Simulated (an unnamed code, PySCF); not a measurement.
Al(H)2(F)(HNMe2) (C2H9AlFN), SMILES CNC.[F][AlH2] (of its parts, which are bonded in the computed structure), neutral, multiplicity 1. Atoms are numbered in the order given.

```xyz
14

Al     1.0135     0.6904     0.2571
H      2.0835    -0.1271     1.1135
H      1.3294     1.1952    -1.2224
F      0.0029     1.7123     1.1634
C      0.1307    -1.8277    -0.9944
N     -0.3825    -0.7776    -0.0959
C     -1.6541    -0.1836    -0.5568
H     -0.6062    -2.6348    -1.1406
H      0.3670    -1.3775    -1.9690
H      1.0544    -2.2475    -0.5717
H     -0.5365    -1.1903     0.8284
H     -2.4389    -0.9484    -0.6787
H     -1.4796     0.3103    -1.5237
H     -1.9674     0.5787     0.1676
```
Charge 0, spin multiplicity 1.

The structure is a stationary point at B3LYP-D3(BJ)/def2-SVP. The structure was generated by enumeration; whether it is a known compound was not checked.

Two levels are set side by side: PBE-D3(BJ)/def2-SVP (unnamed code) and B3LYP-D3(BJ)/def2-SVP (unnamed code). Each level has its own optimised geometry; the coordinates shown are those of the second. Frequencies come from the Hessian of PySCF at each geometry. Differences are taken from unrounded values.

| quantity | B3LYP-D3(BJ) | PBE-D3(BJ) | PBE-D3(BJ) minus B3LYP-D3(BJ) |
|---|---|---|---|
| mean bond length (Å) | 1.348 | 1.357 | 0.009 |
| bond Al1–F4 (Å) | 1.699 | 1.711 | 0.012 |
| bond Al1–N6 (Å) | 2.056 | 2.068 | 0.012 |
| bond C5–N6 (Å) | 1.474 | 1.476 | 0.002 |
| bond N6–C7 (Å) | 1.477 | 1.479 | 0.001 |
| bond Al1–H2 (Å) | 1.596 | 1.611 | 0.015 |
| bond Al1–H3 (Å) | 1.595 | 1.610 | 0.016 |
| bond C5–H8 (Å) | 1.103 | 1.111 | 0.008 |
| bond C5–H9 (Å) | 1.099 | 1.107 | 0.008 |
| bond C5–H10 (Å) | 1.099 | 1.107 | 0.008 |
| bond N6–H11 (Å) | 1.024 | 1.032 | 0.008 |
| bond C7–H12 (Å) | 1.103 | 1.111 | 0.008 |
| bond C7–H13 (Å) | 1.100 | 1.108 | 0.008 |
| bond C7–H14 (Å) | 1.097 | 1.106 | 0.008 |
| highest harmonic wavenumber (cm⁻¹) | 3477 | 3397 | -81 |
| mean harmonic wavenumber (cm⁻¹) | 1369 | 1331 | -38 |
| zero-point energy (kcal/mol) | 70.47 | 68.51 | -1.96 |

GGA bonds tend to be longer and softer than those of functionals with exact exchange. Differences between two approximate levels are no errors against the true value.
